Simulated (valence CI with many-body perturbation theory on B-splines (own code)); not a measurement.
**Fr XXXVII: one-electron terms**

Method: configuration interaction combined with many-body perturbation theory (CI+MBPT): five valence electrons over a frozen Dirac-Fock core [Kr] 4d10, a basis of 7 s, 7 p, 7 d, 7 f, 4 g, 2 h functions for each j, with the one-electron correlation potential Σ1, the two-electron term Σ2, the three-electron term Σ3, Breit, model QED; selected CI, second order for the rest, scaled by the run's own slope (own B-spline code, finite nucleus).

No measured spectrum was set against this ion. As an estimate, large intervals hold to a few tenths of a per cent, small ones and those within an open d or f shell to about a per cent. Among the levels kept, up to 960 cm⁻¹ of a level comes from second order outside the variational space, and about a tenth of that is noise between levels of different J, which matters for small intervals. Only levels of the ground parity were solved; by the run's estimate the other parity begins above the list, which can be wrong where configurations are misplaced.

These are the spectroscopic orbitals of the CI (the correlating ones are not listed), shaped by the core and the other valence electrons. h is the expectation value of the core's Dirac-Fock operator, without the valence repulsion; Σ1 is computed up to l = 3 at one energy for each symmetry, that of its lowest orbital but kept below the first core excitation, so for empty shells it is not the orbital's own correlation shift; Breit and QED include the response of the core.

```csv
Orbital,h (hartree),Σ1 (cm⁻¹),Breit (cm⁻¹),QED (cm⁻¹),⟨r⟩ (bohr)
5s1/2,-52.719,-20468,7699,6077,0.6180
6s1/2,-33.41,-6917,3748,2986,0.9785
7s1/2,-23.144,-3434,2134,1732,1.415
5p1/2,-50.269,-19136,11522,465,0.6302
6p1/2,-32.152,-6945,5973,246,0.9949
7p1/2,-22.398,-3492,3412,144,1.442
5p3/2,-47.432,-15159,6039,843,0.6712
6p3/2,-30.708,-6005,3225,454,1.044
7p3/2,-21.557,-3120,2117,268,1.500
5d3/2,-43.62,-14723,4438,-319,0.6870
6d3/2,-28.684,-6170,2479,-172,1.075
7d3/2,-20.352,-3292,1493,-102,1.548
5d5/2,-43.039,-13893,2828,-82.7,0.6977
6d5/2,-28.379,-5883,1567,-42.0,1.088
7d5/2,-20.171,-3151,962,-24.1,1.563
4f5/2,-65.516,-31784,2926,-1061,0.3384
5f5/2,-38.619,-14281,1362,-314,0.7005
4f7/2,-65.104,-30792,-73.2,-761,0.3420
5f7/2,-38.462,-13974,313,-213,0.7041
5g7/2,-34.679,,-136,-101,0.6853
5g9/2,-34.643,,-465,-68.9,0.6865
```

Among the shells of the start configuration 4f5, Σ1 is largest in size for 4f5/2, where it is 0.22 % of h.

Lowest root of each symmetry, sizes in configuration state functions:

```
   J  Parity  Roots  Reference  Variational  Second order  Change by selected CI (cm⁻¹)  Change by second order (cm⁻¹)
 1/2     odd     10         47        26487         88754                        -10600                            -15
 3/2     odd     21         88        26133        228252                        -10544                           -255
 5/2     odd     27        114        25568        274105                        -10868                           -323
 7/2     odd     30        125        24076        502063                         -9739                           -493
 9/2     odd     29        121        23562         89614                         -9529                           -670
11/2     odd     26        106        23666         82374                         -9822                           -650
13/2     odd     20         81        23080         68780                         -9893                           -663
15/2     odd     16         59        24535         49517                         -9949                           -440
17/2     odd      9         36        24140         31363                         -9491                           -148
19/2     odd      5         20        24344         14389                         -9557                            -47
21/2     odd      3          9        21158          3883                         -9515                             -3
23/2     odd      1          3        10533          4150                         -9446                             -6
```

The run behind this took 6.7 min (wall time) on one thread of Intel Xeon at 2.3 GHz. The host was shared, so the time is rough.
